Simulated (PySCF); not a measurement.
PySCF input:

```python
from pyscf import gto, scf, mp, cc as ccmod

mol = gto.M(
    atom='''
    C    -1.14981457   -0.05477791   -0.04502006
    Si    0.54785519    0.02610017    0.02145083
    H    -1.76847219    0.83159725   -0.09957680
    H    -1.68390593   -0.99607076   -0.03559828
    H     1.39794796   -1.17454559    0.09584332
    H     1.28334497    1.30228411    0.00914054
    ''',
    basis='cc-pvdz',
    charge=0,
    spin=0,
    verbose=4,
)

mf = scf.RHF(mol)
mf.conv_tol = 1e-10
mf.max_cycle = 100
mf.kernel()
mp2 = mp.MP2(mf, frozen=6).run()
cc = ccmod.CCSD(mf, frozen=6)
cc.max_cycle = 100
cc.kernel()
et = cc.ccsd_t()
print(f'E(CCSD(T)) = {cc.e_tot + et:.9f}')
```

Problem. What final total energy does it print?

Solution. -329.34557 Eh (CCSD(T)/cc-pVDZ).
